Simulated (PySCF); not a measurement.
Ground-state electric properties of a mixed set of molecules.

All values: CAM-B3LYP/def2-SVPD (PySCF) at PBE0-D3(BJ)/def2-SVP geometries, gas phase, one conformer each. Core orbitals are frozen in the response; Δα² is half the sum of the squared differences of the principal polarisabilities. Atoms past krypton carry effective core potentials. The calculation is non-relativistic apart from the core potentials, for germanium too.

Task: Rank by mean static polarisability, highest first.
A. `CP(C)(C)=S` (C3H9PS)
B. `CC(=S)C#N` (C3H3NS)
C. `COBF` (CH4BFO)
D. `[Cl][Ti]([Cl])([Cl])[I]` (Cl3ITi)
E. `C=C[C@@H]1[O][GeH2][O][C@H]1C#N` (C5H7GeNO2)
F. `N#CCC=S` (C3H3NS)

Result: D (17.27 Å³), E (13.72 Å³), A (12.62 Å³), B (9.25 Å³), F (8.97 Å³), C (4.79 Å³).

Task: Rank by polarisability anisotropy Δα, highest first.
A. `[CH3:1][O:2][BH:3][F:4]` with C1–O2–B3–F4 1°
B. isothiazole, `c1cnsc1`
C. `CC(=S)C#N`
D. `CP(C)(=S)C`

Result: C (5.28 Å³), B (4.31 Å³), D (2.24 Å³), A (1.58 Å³).

Task: Rank by HOMO energy, lowest first.
A. `CP(=S)(C)C` (C3H9PS)
B. `C(#N)[C@H]1[C@@H]([O][GeH2][O]1)C=C` (C5H7GeNO2)
C. `[Cl][Ti]([Cl])([Cl])[I]` (Cl3ITi)
D. `B(OC)F` (CH4BFO)
E. `c1ccns1` (C3H3NS)
F. `[CH3][Nb+]1234([CH3])(=[O])<-[cH]5[cH]->1[cH]->2[cH-]->3[cH]->45` (C7H11NbO)

Result: D (-10.85 eV), C (-9.60 eV), B (-9.39 eV), E (-8.87 eV), F (-8.57 eV), A (-7.56 eV).

All values together:

| SMILES | formula | μ (D) | HOMO (eV) | LUMO (eV) | α (Å³) | Δα (Å³) | electrons | α per electron (Å³) | ΔSCF removal energy (eV) |
| --- | --- | --- | --- | --- | --- | --- | --- | --- | --- |
| [CH3][Nb+]1234([CH3])(=[O])<-[cH]5[cH]->1[cH]->2[cH-]->3[cH]->45 | C7H11NbO | 3.23 | -8.57 | -0.88 | 17.68 | 1.54 | 102 | 0.173 | – |
| [Cl][Ti]([Cl])([Cl])[I] | Cl3ITi | 0.52 | -9.60 | -2.91 | 17.27 | 4.51 | 126 | 0.137 | 10.36 |
| c1cnsc1 | C3H3NS | 2.53 | -8.87 | 0.01 | 8.38 | 4.31 | 44 | 0.191 | 9.81 |
| CP(C)(C)=S | C3H9PS | 5.16 | -7.56 | 0.86 | 12.62 | 2.24 | 58 | 0.218 | 8.36 |
| CC(=S)C#N | C3H3NS | 3.38 | -8.80 | -2.50 | 9.25 | 5.28 | 44 | 0.210 | 9.65 |
| C=C[C@@H]1[O][GeH2][O][C@H]1C#N | C5H7GeNO2 | 4.14 | -9.39 | 0.23 | 13.72 | 5.46 | 92 | 0.149 | 10.18 |
| N#CCC=S | C3H3NS | 2.78 | -8.62 | -1.84 | 8.97 | 5.48 | 44 | 0.204 | 9.62 |
| COBF | CH4BFO | 1.47 | -10.85 | 1.10 | 4.79 | 1.58 | 32 | 0.150 | 12.05 |

Conformers: `[CH3][Nb+]1234([CH3])(=[O])<-[cH]5[cH]->1[cH]->2[cH-]->3[cH]->45` (singlet state); `[CH2:1]=[CH:2][C@@H:3]1[O:4][GeH2:5][O:6][C@H:7]1[C:8]#[N:9]` with C1–C2–C3–O4 -7°, C2–C3–O4–Ge5 -93°, C3–O4–Ge5–O6 -12°, O4–Ge5–O6–C7 -11°, Ge5–O6–C7–C8 -93°; `[N:1]#[C:2][CH2:3][CH:4]=[S:5]` with C2–C3–C4–S5 -135°; `[CH3:1][O:2][BH:3][F:4]` with C1–O2–B3–F4 1°.

A dash marks a removal energy that wasn't run or isn't settled.

Task: By how much does the ΔSCF value exceed −ε(HOMO) over the species that have both?

Result: By 0.76 to 1.19 eV, 0.91 eV on average, over 7 species.

Cost: 8 timed runs behind this (TDDFT CAM-B3LYP/def2-SVPD; inputs of 5 to 20 atoms) took 29 s to 8.4 min of wall time each (median 62 s), on one thread of various AMD EPYC and Intel Xeon processors (where recorded). Some hosts were shared with other jobs, which can slow a run.
